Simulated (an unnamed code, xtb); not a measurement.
## Relaxing a trial structure of C2H7AlBBr

The starting geometry of this gas-phase singlet was built from a drawn formula by distance geometry and a force field; its bonds are those of `B[CH2][AlH][CH2]Br`.

```xyz
12

C    -0.1195   -1.8520    0.7256
C     0.9608    0.9665   -0.8388
Al   -0.4989   -0.1400   -0.1377
B     0.8367   -1.6502    1.9735
Br    0.1893    2.6311   -1.5735
H     0.4795   -1.0478    2.9177
H     1.9252   -2.1084    2.0412
H    -1.0695   -2.3850    1.0588
H     0.3585   -2.5393   -0.0238
H    -2.0764    0.3445   -0.2514
H     1.5226    0.4201   -1.6093
H     1.6271    1.2042    0.0461
```

Predict what becomes of its bonds when it is optimised with r2SCAN-D4/def2-SVP.

A new bond forms, giving a structure with Br5 bridging Al3 and C2, given below by its coordinates. Contacts that close: Al3–Br5 (3.20 → 2.61 Å).

The energy falls by 0.64 eV over 50 steps:

```json
{"step": "1", "E − E(last) (eV)": "0.639"}
{"step": "6", "E − E(last) (eV)": "0.263"}
{"step": "12", "E − E(last) (eV)": "0.252"}
{"step": "17", "E − E(last) (eV)": "0.240"}
{"step": "23", "E − E(last) (eV)": "0.057"}
{"step": "28", "E − E(last) (eV)": "0.006"}
{"step": "34", "E − E(last) (eV)": "0.005"}
{"step": "39", "E − E(last) (eV)": "0.004"}
{"step": "45", "E − E(last) (eV)": "0.001"}
{"step": "50", "E − E(last) (eV)": "0.000"}
```

Final geometry (Å):

| atom | x (Å) | y (Å) | z (Å) |
| --- | --- | --- | --- |
| C | -0.3530 | -1.9074 | 0.6469 |
| C | 1.0194 | 1.1565 | -0.1380 |
| Al | -0.5589 | 0.0051 | 0.1252 |
| B | 0.9333 | -1.7847 | 1.4353 |
| Br | 0.7909 | 0.4948 | -2.0573 |
| H | 0.9148 | -1.4899 | 2.6137 |
| H | 2.0121 | -1.8649 | 0.8859 |
| H | -1.2911 | -2.1093 | 1.1896 |
| H | -0.3217 | -2.4285 | -0.3255 |
| H | -1.9903 | 0.6715 | 0.0291 |
| H | 2.0374 | 0.8509 | 0.1371 |
| H | 0.9423 | 2.2495 | -0.2137 |

From the same start GFN2-xTB reaches the same bonding as this run.

The end wasn't checked by frequencies. Run with the unnamed code, 6.5 min on 2 threads of AMD EPYC (Zen 3), with other jobs on the host.
